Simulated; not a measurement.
**Molecular dynamics of NaH12ClO6**

Input:

```yaml
accuracy: low
crystal:
  lattice:
    - [6.269221, 0.0, 0.0]
    - [0.0, 6.269221, 0.0]
    - [0.0, 0.0, 6.269221]
  atoms:
    - { symbol: O, position: [0.43848757, 1.15973368, 0.57321184] }
    - { symbol: H, position: [0.4327168, 1.1197786, 0.42307137] }
    - { symbol: H, position: [0.45010241, 1.02172049, 0.64384757] }
    - { symbol: O, position: [0.47003702, 0.26038011, 0.11353889] }
    - { symbol: H, position: [0.47799804, 0.39413922, 0.03196757] }
    - { symbol: H, position: [0.36609197, 0.1731309, 0.0370444] }
    - { symbol: O, position: [0.07512054, 0.51216273, 0.57074507] }
    - { symbol: H, position: [0.10986856, 0.55124995, 0.42576344] }
    - { symbol: H, position: [0.18441233, 0.40646138, 0.60878025] }
    - { symbol: O, position: [1.13246494, 0.96038982, 0.97473722] }
    - { symbol: H, position: [1.03391578, 0.93588924, 0.85664462] }
    - { symbol: H, position: [1.24355154, 0.85182564, 0.94909009] }
    - { symbol: O, position: [0.85381676, 0.14001026, 0.29032513] }
    - { symbol: H, position: [0.73554437, 0.17163945, 0.19331857] }
    - { symbol: H, position: [0.9687319, 0.09352959, 0.19576645] }
    - { symbol: O, position: [0.68898049, 0.73021162, 0.32228613] }
    - { symbol: H, position: [0.75708072, 0.87027686, 0.33726462] }
    - { symbol: H, position: [0.65131939, 0.72303808, 0.17171258] }
    - { symbol: Na, position: [0.71150824, 0.43454918, 0.53862147] }
    - { symbol: Cl, position: [0.51852811, 0.67497029, 0.85076471] }
basis:
  ecutwfc: 500.0
kpoints:
  mp_grid: { grid: [1, 1, 1] }
hamiltonian:
  xc: r2scan
  dispersion: d3bj
scf:
  occupations: { method: fermi_dirac, width: 0.05 }
  lower_state_search: "off"
md:
  timestep: 0.5
  n_steps: 40
  ensemble: nvt_langevin
  temperature: 1000.0
  initial_velocities: maxwell_boltzmann
  seed: 890890
  friction: 0.02
```

Run as:

```bash
$ dft run input.yaml --threads 1 --pin off --max-ram 3072MiB --backend cpu --events-out ev --progress --plain --runs-dir out
```

It starts from a partly relaxed structure (largest force component 0.58 eV/Å).

Output, in part (one step line in 2):

```
md step     0: t =     0.00 fs  T =   950.0 K  F+E_penalty+E_count = -6181.19814346 eV  E_kin = 2.455940 eV  (8 SCF iters)
md step     2: t =     1.00 fs  T =   807.8 K  F+E_penalty+E_count = -6180.85021633 eV  E_kin = 2.088387 eV  (8 SCF iters)
md step     4: t =     2.00 fs  T =   646.8 K  F+E_penalty+E_count = -6180.32749926 eV  E_kin = 1.672148 eV  (8 SCF iters)
md step     6: t =     3.00 fs  T =   639.8 K  F+E_penalty+E_count = -6180.43055202 eV  E_kin = 1.653915 eV  (6 SCF iters)
md step     8: t =     4.00 fs  T =   772.3 K  F+E_penalty+E_count = -6180.65692244 eV  E_kin = 1.996462 eV  (6 SCF iters)
md step    10: t =     5.00 fs  T =   693.5 K  F+E_penalty+E_count = -6180.56280697 eV  E_kin = 1.792822 eV  (8 SCF iters)
md step    12: t =     6.00 fs  T =   611.1 K  F+E_penalty+E_count = -6180.31225828 eV  E_kin = 1.579687 eV  (6 SCF iters)
md step    14: t =     7.00 fs  T =   550.0 K  F+E_penalty+E_count = -6180.14004636 eV  E_kin = 1.421899 eV  (6 SCF iters)
md step    16: t =     8.00 fs  T =   592.8 K  F+E_penalty+E_count = -6180.34360235 eV  E_kin = 1.532400 eV  (6 SCF iters)
md step    18: t =     9.00 fs  T =   703.2 K  F+E_penalty+E_count = -6180.65302032 eV  E_kin = 1.817831 eV  (6 SCF iters)
md step    20: t =    10.00 fs  T =   615.5 K  F+E_penalty+E_count = -6180.56481223 eV  E_kin = 1.591204 eV  (8 SCF iters)
md step    22: t =    11.00 fs  T =   492.7 K  F+E_penalty+E_count = -6180.15791499 eV  E_kin = 1.273837 eV  (6 SCF iters)
md step    24: t =    12.00 fs  T =   458.8 K  F+E_penalty+E_count = -6179.99706036 eV  E_kin = 1.186108 eV  (6 SCF iters)
md step    26: t =    13.00 fs  T =   525.6 K  F+E_penalty+E_count = -6180.21910131 eV  E_kin = 1.358835 eV  (6 SCF iters)
md step    28: t =    14.00 fs  T =   555.4 K  F+E_penalty+E_count = -6180.31993797 eV  E_kin = 1.435702 eV  (6 SCF iters)
md step    30: t =    15.00 fs  T =   485.5 K  F+E_penalty+E_count = -6180.11133824 eV  E_kin = 1.255088 eV  (8 SCF iters)
md step    32: t =    16.00 fs  T =   382.2 K  F+E_penalty+E_count = -6179.83324516 eV  E_kin = 0.988147 eV  (6 SCF iters)
md step    34: t =    17.00 fs  T =   444.3 K  F+E_penalty+E_count = -6179.97493427 eV  E_kin = 1.148491 eV  (6 SCF iters)
md step    36: t =    18.00 fs  T =   544.6 K  F+E_penalty+E_count = -6180.24669952 eV  E_kin = 1.407840 eV  (6 SCF iters)
md step    38: t =    19.00 fs  T =   505.0 K  F+E_penalty+E_count = -6180.26817580 eV  E_kin = 1.305635 eV  (6 SCF iters)
md step    40: t =    20.00 fs  T =   428.7 K  F+E_penalty+E_count = -6180.11882333 eV  E_kin = 1.108146 eV  (8 SCF iters)
```

The run went to its last step. The mean temperature of the second half is 51 % below the set value. A run of 0.02 ps of so small a system gives no equilibrium averages. Limits of this set-up: coarse k mesh, low accuracy level.

Mean squared displacements from the first frame to the last, about the centre of mass: O 0.02 Å², H 0.17 Å², Na 0.02 Å², Cl 0.01 Å².

Last frame:

```xyz
20
Lattice="6.2692 0.0000 0.0000 0.0000 6.2692 0.0000 0.0000 0.0000 6.2692" Properties=species:S:1:pos:R:3
O 2.769 7.214 3.513
H 2.312 6.711 2.882
H 3.016 6.414 4.033
O 2.879 1.475 0.671
H 2.825 2.257 0.116
H 2.471 0.717 0.156
O 0.578 3.188 3.533
H 0.436 3.674 2.688
H 1.576 3.024 3.636
O 7.083 6.150 6.158
H 6.381 5.972 5.554
H 7.643 5.370 5.958
O 5.339 0.976 1.843
H 4.439 0.956 1.441
H 5.955 1.237 1.052
O 4.394 4.678 2.196
H 4.940 5.434 2.475
H 4.324 4.592 1.268
Na 4.591 2.663 3.308
Cl 3.278 4.340 5.355
```

Time of the run: 5.8 min on 1 CPU thread of a shared host.
